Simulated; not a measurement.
Reactions of `N=[CH][GeH2][CH2]Cl`.

Isolated molecules relaxed with PBE0-D4/def2-TZVP; ΔE leaves out vibrations. CBS: MP2 limit from def2 TZ/QZ plus the TZ coupled-cluster correction, frozen cores. This one scheme is used for every species. Functionals use def2-TZVPP. Elements past krypton have def2 core potentials. For Ge, Sn, Te outer-core shells are correlated without core-valence functions, which leaves a few kJ/mol of doubt a bond. Scalar relativity is left out up to krypton. One conformer a species, not always the lowest. Close contacts that the SMILES don't draw, and that count in the energies: S···Al 2.54 Å in `[AlH2][O]CS`.

```json
{"reaction": "`N=[CH][GeH2][CH2]Cl` + `CF` → `N=CCF` + `Cl[CH2][GeH3]`", "MP2/CBS(def2) (kcal/mol)": "-0.9", "ωB97M-V (kcal/mol)": "-2.7", "CCSD/CBS(def2) (kcal/mol)": "-1.9", "PBE0-D4 (kcal/mol)": "-2.9", "CCSD(T)/CBS(def2) (kcal/mol)": "-1.4"}
{"reaction": "`N=[CH][GeH2][CH2]Cl` + `NBCl` → `N=CNBCl` + `Cl[CH2][GeH3]`", "MP2/CBS(def2) (kcal/mol)": "3.3", "ωB97M-V (kcal/mol)": "2.4", "CCSD/CBS(def2) (kcal/mol)": "3.5", "PBE0-D4 (kcal/mol)": "1.1", "CCSD(T)/CBS(def2) (kcal/mol)": "3.6"}
{"reaction": "`N=[CH][GeH2][CH2]Cl` + `[AlH2][O]CS` → `N=[CH][GeH2][SH]` + `[AlH2][O]CCCl`", "MP2/CBS(def2) (kcal/mol)": "-15.9", "ωB97M-V (kcal/mol)": "-15.8", "CCSD/CBS(def2) (kcal/mol)": "-17.3", "PBE0-D4 (kcal/mol)": "-14.4", "CCSD(T)/CBS(def2) (kcal/mol)": "-15.8"}
{"reaction": "`N=[CH][GeH2][CH2]Cl` + `C[SiH2][TeH]` → `[CH3][GeH2][CH]=N` + `ClC[SiH2][TeH]`", "MP2/CBS(def2) (kcal/mol)": "-0.9", "ωB97M-V (kcal/mol)": "-0.6", "CCSD/CBS(def2) (kcal/mol)": "-0.8", "PBE0-D4 (kcal/mol)": "-0.8", "CCSD(T)/CBS(def2) (kcal/mol)": "-0.8"}
{"reaction": "`N=[CH][GeH2][CH2]Cl` + `C#C[SiH2]F` → `C#[C][GeH2][CH2]Cl` + `N=C[SiH2]F`", "MP2/CBS(def2) (kcal/mol)": "3.1", "ωB97M-V (kcal/mol)": "2.6", "CCSD/CBS(def2) (kcal/mol)": "2.8", "PBE0-D4 (kcal/mol)": "2.7", "CCSD(T)/CBS(def2) (kcal/mol)": "3.0"}
{"reaction": "`N=[CH][GeH2][CH2]Cl` + `NC(F)([SiH3])S` → `[NH2][GeH2][CH2]Cl` + `N=CC(F)([SiH3])S`", "MP2/CBS(def2) (kcal/mol)": "-15.0", "ωB97M-V (kcal/mol)": "-12.9", "CCSD/CBS(def2) (kcal/mol)": "-13.7", "PBE0-D4 (kcal/mol)": "-12.9", "CCSD(T)/CBS(def2) (kcal/mol)": "-13.7"}
{"reaction": "`N=[CH][GeH2][CH2]Cl` + `C#C` → `C#[C][GeH2][CH2]Cl` + `C=N`", "MP2/CBS(def2) (kcal/mol)": "-9.7", "ωB97M-V (kcal/mol)": "-8.8", "CCSD/CBS(def2) (kcal/mol)": "-9.3", "PBE0-D4 (kcal/mol)": "-8.7", "CCSD(T)/CBS(def2) (kcal/mol)": "-9.0"}
{"reaction": "`N=[CH][GeH2][CH2]Cl` + `[CH3][SnH3]` → `Cl[CH2][GeH3]` + `N=C[CH2][SnH3]`", "MP2/CBS(def2) (kcal/mol)": "-1.7", "ωB97M-V (kcal/mol)": "-1.3", "CCSD/CBS(def2) (kcal/mol)": "-1.3", "PBE0-D4 (kcal/mol)": "-2.2", "CCSD(T)/CBS(def2) (kcal/mol)": "-1.1"}
```

Largest T1 diagnostic: 0.013, for `N=CC(F)([SiH3])S`.

Wall times of runs on species here (4 to 12 atoms): PBE0-D4/def2-TZVPP single point (22 runs), 0.4 to 4.5 s each on 2 to 4 threads, plus one NVIDIA H100 GPU for one of the runs; B97M-V/def2-TZVPP single point (14 runs), 0.85 to 15 s each on 2 to 4 threads; wB97M-V/def2-TZVPP single point (22 runs), 1.1 to 17 s each on 2 to 4 threads, plus one NVIDIA H100 GPU for one of the runs; PBE0-D4/def2-TZVP relaxation (22 runs), 2.4 to 80 s each on 2 to 4 threads, plus one NVIDIA H100 GPU for one of the runs; CCSD(T)/def2-TZVPP single point (22 runs), 1.1 s to 4 min each on 2 to 4 threads, plus one NVIDIA H100 GPU for one of the runs; PBE0-D4/def2-TZVP vibrational analysis (14 runs), 6 s to 4.4 min each on 2 to 4 threads. They ran on various AMD EPYC and Arm Neoverse processors (where recorded). Some hosts and some GPUs were shared, so the times are rough. The program was a development build.
